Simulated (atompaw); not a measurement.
# Scattering properties, PAW (atompaw) potential for Cf (Z = 98)

```json
{
 "Element": "Cf",
 "Generator": "atompaw 4.2.0.5",
 "Type": "PAW",
 "Functional": "PBE",
 "Relativity": "scalar-relativistic",
 "Frozen core": "[Xe] 4f14",
 "Valence charge": "30",
 "Reference configuration": "5d10 5f10 6s2 6p6 6d0 7s2 7p0",
 "Partial waves": "6s (bound): rc 1.95 bohr; 7s (bound): rc 2.65 bohr; 6p (bound): rc 2.30 bohr; 7p (bound, empty): rc 2.65 bohr; 5d (bound): rc 1.45 bohr; 6d (bound, empty): rc 2.65 bohr; 5f (bound): rc 1.40 bohr; 5f channel at 3.5 Ry: rc 2.65 bohr",
 "Local potential": "bessel scheme, radius 2.25 bohr",
 "Core correction": "smooth core density matched at 1.90 bohr",
 "Augmentation charge": "besselshape compensation charge, radius 2.10 bohr; PAW radius 2.65 bohr; waves and projectors: custom rrkj gramschmidtortho"
}
```

The phase is arctan(r·u′/u) with u = r·R(r), unwrapped; energies in Ry, scanned from -11 to 5 Ry. A pole is an energy at which the radial function vanishes at the test radius. The pseudo phase is shifted by a multiple of π to meet the all-electron one at the reference energy, and phase errors are pseudo minus all-electron; the curves can meet again beyond the range given. Levels narrower than the energy grid can be missing from the lists of poles.

| channel | radius (bohr) | reference energy (Ry) | poles, all-electron | poles, pseudo | unbroken range about the reference energy with phases within 0.05 rad | phase error 1 Ry above the reference energy (rad) |
| --- | --- | --- | --- | --- | --- | --- |
| s | 2.65 | -0.29 | -4.05, 3.56 | -4.05, 3.50 | the whole range | +0.000 |
| p | 2.65 | -0.06 | -1.40 | -1.40, 4.37 | below 1.5 | -0.005 |
| d | 2.65 | -0.06 | 1.50 | 1.55 | below 3.4 | +0.005 |
| f | 2.65 | -0.30 | -0.19 | -0.19 | the whole range | -0.002 |

Phases in the f channel:

```
E (Ry)  all-electron  pseudo
-11.00         1.461   1.460
-10.52         1.458   1.458
-10.04         1.456   1.455
 -9.56         1.453   1.453
 -9.08         1.450   1.450
 -8.60         1.447   1.447
 -8.12         1.444   1.443
 -7.64         1.440   1.440
 -7.16         1.437   1.436
 -6.68         1.432   1.432
 -6.20         1.427   1.427
 -5.72         1.422   1.421
 -5.24         1.416   1.416
 -4.76         1.410   1.409
 -4.28         1.402   1.401
 -3.80         1.393   1.392
 -3.32         1.383   1.382
 -2.84         1.370   1.369
 -2.36         1.354   1.353
 -1.88         1.333   1.332
 -1.40         1.302   1.300
 -0.92         1.240   1.238
 -0.44         0.740   0.736
  0.04        -1.752  -1.754
  0.52        -1.876  -1.878
  1.00        -1.988  -1.990
  1.48        -2.177  -2.180
  1.96        -2.627  -2.631
  2.44        -3.580  -3.582
  2.92        -4.203  -4.203
  3.40        -4.445  -4.445
  3.88        -4.563  -4.563
  4.36        -4.635  -4.635
  4.84        -4.686  -4.685
```

The atompaw run behind this needed 13 s of wall time on one thread (processor not recorded).
